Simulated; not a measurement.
Values are calculated unless marked as measured or tabulated.
Rf+, 103 electrons, occupied as [Rn] 5f14 6d1 7s2. Level of theory: scalar-relativistic Kohn-Sham, HCTH/407, spin-polarised, spherical densities, point nucleus; open shells are filled with parallel spins first (spin-orbit coupling, left out, can overturn this in heavy ions) (a radial shooting solver on a logarithmic mesh with Libxc functionals).

Unscreened Slater integrals over Kohn-Sham orbitals (cm^-1). They are taken over the spin-up orbitals. Empty in this configuration: 7p.

F0(6d,6d): 82608
F2(6d,6d): 42713
F4(6d,6d): 27984
F0(6d,7s): 72025
G2(6d,7s): 29243
F0(6d,5f): 105550
F2(6d,5f): 29101
F4(6d,5f): 14290
G1(6d,5f): 12991
G3(6d,5f): 10231
G5(6d,5f): 7840.7
F0(6d,6p): 99313
F2(6d,6p): 44735
G1(6d,6p): 47619
G3(6d,6p): 29602
F0(6d,7p): 55012
F2(6d,7p): 21088
G1(6d,7p): 14366
G3(6d,7p): 10351
F0(7s,7s): 66053
F0(7s,5f): 84078
G3(7s,5f): 4033.5
F0(7s,6p): 80583
G1(7s,6p): 9182.2
F0(7s,7p): 52798
G1(7s,7p): 27052
F0(5f,5f): 213580
F2(5f,5f): 106440
F4(5f,5f): 69845
F6(5f,5f): 51444
F0(5f,6p): 158000
F2(5f,6p): 65868
G2(5f,6p): 38479
G4(5f,6p): 29017
F0(5f,7p): 60007
F2(5f,7p): 8033.8
G2(5f,7p): 2000.3
G4(5f,7p): 1773.0
F0(6p,6p): 136310
F2(6p,6p): 74437
F0(6p,7p): 58391
F2(6p,7p): 12802
G0(6p,7p): 2171.1
G2(6p,7p): 2986.1
F0(7p,7p): 46159
F2(7p,7p): 25242

Derived for the open shells (J is the average intra-shell exchange parameter used in DFT+U). 6d: Racah B = F2/49 - 5 F4/441 = 554.4 cm^-1, C = 35 F4/441 = 2221 cm^-1, C/B = 4.01, F4/F2 = 0.655, J = (F2 + F4)/14 = 5050 cm^-1.

Run time: the calculation behind this took 0.51 s (wall time) on one thread (processor not recorded).
